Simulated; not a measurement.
Results of a calculation; reference values are marked as such.
Species: Ti XVI. Configuration: [He] 2s2 2p3 (the NIST ground configuration).

Code: a radial shooting solver on a logarithmic mesh with Libxc functionals. Model: Dirac Kohn-Sham, exchange-only PBE, spin-unpolarised, spherical densities, finite nucleus; open shells fill j = l - 1/2 first; Fermi nuclear charge, rms radius 3.5921 fm.

Energy parts (hartree):
part                   energy
total              -699.13397
kinetic             708.03073
electron-nucleus  -1494.37420
Hartree             112.33801
exchange            -25.12850

Orbitals (lengths in bohr, moments of r in powers of bohr):
[
 {"orbital": "1s1/2", "occ.": "2", "eigenvalue (hartree)": "-202.8581", "<r>": "0.06936", "<1/r>": "21.85"},
 {"orbital": "2s1/2", "occ.": "2", "eigenvalue (hartree)": "-39.20328", "<r>": "0.3042", "<1/r>": "4.892"},
 {"orbital": "2p1/2", "occ.": "2", "eigenvalue (hartree)": "-36.68800", "<r>": "0.2636", "<1/r>": "4.832"},
 {"orbital": "2p3/2", "occ.": "1", "eigenvalue (hartree)": "-36.43188", "<r>": "0.2659", "<1/r>": "4.773"},
 {"orbital": "3s1/2", "occ.": "0", "eigenvalue (hartree)": "-15.44044", "<r>": "0.7412", "<1/r>": "1.985"},
 {"orbital": "3p1/2", "occ.": "0", "eigenvalue (hartree)": "-14.65611", "<r>": "0.7168", "<1/r>": "1.946"},
 {"orbital": "3p3/2", "occ.": "0", "eigenvalue (hartree)": "-14.59303", "<r>": "0.7200", "<1/r>": "1.931"}
]

The highest occupied level is 2p3/2 at -991.36 eV. For comparison, the ionisation energy in NIST's Atomic Spectra Database is 1043 eV (semi-empirical). In exact Kohn-Sham theory the highest level is minus the ionisation energy, but local and semilocal functionals leave it too shallow, through self-interaction and a potential that decays too fast; potentials with the right tail come closer. Summed over all electrons, <r^2> = 0.4852 bohr^2, which gives a Langevin (diamagnetic) susceptibility term of -0.384 x 10^-6 cm^3/mol. The electron density at the nucleus is 8537 e/bohr^3. The density falls to 0.001 e/bohr^3 at r = 0.96 bohr.

Beside tabulated values, note that spin-unpolarised runs miss the spin-polarisation part of the exchange energy of open shells.

The run behind this needed 0.04 s of wall time on one thread (processor not recorded).
